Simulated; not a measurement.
Polarisabilities and homonuclear dispersion coefficients (atomic units). Method: scalar-relativistic Kohn-Sham, PBE, spin-unpolarised, spherical densities, finite nucleus; Fermi nuclear charge, rms radius of each element as measured or else 0.836 A^(1/3) + 0.57 fm; computed with a radial shooting solver on a logarithmic mesh with Libxc functionals. Response by self-consistent Sternheimer equations with the Hartree and adiabatic LDA kernel, the relativistic mass of each level held fixed and spin-orbit coupling left out. "Uncoupled" leaves out the induced potential. Quadrupole and octupole values are given only where no p, d or f shell is open.

species	configuration	alpha1 (bohr^3)	alpha1, uncoupled	alpha2 (bohr^5)	alpha3 (bohr^7)	C6	C8	recommended alpha1
Pd	[Kr] 4d10	31.46	50.83	650.0	6411	227.1	10330	26.14 +/- 0.1
Ag+	[Kr] 4d10	10.82	16.91	74.02	481.6	64.66	1497	-
Cd2+	[Kr] 4d10	5.673	8.634	22.93	109.2	28.88	454.9	-
In3+	[Kr] 4d10	3.530	5.296	9.999	37.31	15.59	187.3	-
Sn4+	[Kr] 4d10	2.421	3.601	5.222	15.92	9.385	91.36	-
Sb5+	[Kr] 4d10	1.766	2.615	3.052	7.826	6.076	49.67	-
Te6+	[Kr] 4d10	1.346	1.986	1.926	4.240	4.142	29.13	-
I7+	[Kr] 4d10	1.059	1.559	1.285	2.468	2.936	18.07	-
Xe8+	[Kr] 4d10	0.8541	1.255	0.8944	1.517	2.146	11.71	-

Recommended values: Schwerdtfeger and Nagle, table of static dipole polarisabilities (2023 update), measured or computed.

Time and hardware: 9 timed runs behind this took 0.44 to 0.53 s of wall time each (median 0.47 s), on one thread (processor not recorded).
